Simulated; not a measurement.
Program: an electronic-structure code. Geometries: PBE0-D4/def2-TZVP. ΔE: electronic, gas phase. CCSD(T)/CBS is the MP2 limit (def2-TZVPP, def2-QZVPP) plus CCSD(T) − MP2 in def2-TZVPP, frozen cores. Functionals use def2-TZVPP. Each species was taken in one conformer, which may not be the lowest.

Reaction (cleavage of the Al–B bond): `CN[BH][AlH2]` + `NC#C[SiH3]` → `[AlH2][NH]C#C[SiH3]` + `BNC`

`CN[BH][AlH2]`:

```xyz
11

C    -1.191   -1.245    0.912
N    -0.414   -0.440   -0.007
B     0.508    0.547    0.312
Al    1.493    1.557   -1.289
H    -2.265   -1.100    0.758
H    -0.943   -0.953    1.932
H    -0.972   -2.310    0.791
H    -0.598   -0.659   -0.976
H     0.671    0.748    1.488
H     1.135    1.138   -2.796
H     2.576    2.717   -1.125
```

`NC#C[SiH3]`:

Cartesian coordinates in Å:
```
N -1.455 1.617 -1.100
C -0.662 0.730 -0.496
C 0.018 -0.091 0.082
Si 1.036 -1.309 0.941
H -1.260 2.589 -0.914
H -1.679 1.431 -2.065
H 2.138 -0.621 1.662
H 1.622 -2.259 -0.040
H 0.242 -2.087 1.929
```

`[AlH2][NH]C#C[SiH3]`:

```xyz
11

Al    0.992   -0.750    2.635
N     1.345   -0.656    0.870
C     0.522   -0.199   -0.074
C    -0.258    0.224   -0.903
Si   -1.405    0.850   -2.145
H     2.175   -1.339    3.498
H    -0.414   -0.253    3.133
H     2.239   -0.966    0.508
H    -1.741    2.276   -1.888
H    -0.785    0.745   -3.492
H    -2.669    0.067   -2.142
```

`BNC`:

Cartesian coordinates in Å:
```
B 1.043 -0.942 -0.089
N -0.213 -0.439 0.195
C -0.678 0.911 -0.026
H 1.864 -0.213 -0.572
H 1.274 -2.091 0.155
H -0.906 -1.048 0.601
H 0.129 1.496 -0.465
H -1.532 0.935 -0.710
H -0.980 1.390 0.911
```

| level | ΔE (eV) |
| --- | --- |
| r2SCAN-D4 | -1.49 |
| r2SCANh-D4 | -1.49 |
| BHLYP-D4 | -1.57 |
| CAM-B3LYP-D4 | -1.54 |
| PBE | -1.34 |
| r2SCAN | -1.49 |
| BHLYP | -1.56 |
| MP2/def2-QZVPP | -1.61 |

Q: What does CCSD(T)/CBS give? (Best estimate.)

A: Computed: -1.50 eV. The listed levels differ from it by 0.01, 0.01, -0.07, -0.04, 0.16, 0.01, -0.06, -0.11 eV.

Q: What do rigid-rotor, harmonic-oscillator terms from PBE0-D4/def2-TZVP frequencies (298.15 K, 1 bar) make of the CCSD(T)/CBS value? (Best estimate.)

A: the program gave: ΔZPE = -0.02 eV, ΔH = -1.54 eV, ΔS = -19 J/(mol·K), ΔG = -1.48 eV. Modes under 50 cm⁻¹ make the entropy rough.

Largest T1 diagnostic among the species: 0.014.

From PBE to PBE0 (25 % exact exchange), in def2-TZVPP and without D4, ΔE moves by −0.04 eV. Leaving LDA and LC-ωPBE aside and taking each functional with its dispersion term where it has one, the values, not all of them listed here, spread over 0.23 eV, from BHLYP-D4 to PBE-D4.

CCSD(T)/CBS has its own doubt, a few kJ/mol and more with outer-core shells, so smaller differences from it don't rank the levels.

Wall times of runs on species here (9 to 11 atoms): PBE-D4/def2-TZVPP single point (4 runs), 0.9 to 3.5 s each; PBE0-D4/def2-TZVPP single point (4 runs), 0.85 to 4 s each; CAM-B3LYP-D4/def2-TZVPP single point (4 runs), 0.9 to 4.9 s each; r2SCANh-D4/def2-TZVPP single point (4 runs), 1.5 to 7.5 s each; PBE0-D4/def2-TZVP relaxation (4 runs), 4.7 to 73 s each; PBE0-D4/def2-TZVP vibrational analysis (4 runs), 28 s to 3.1 min each. They ran on 2 to 4 threads of Arm Neoverse V1 or Arm Neoverse V2. The hosts were shared with other jobs. The program was a development build.
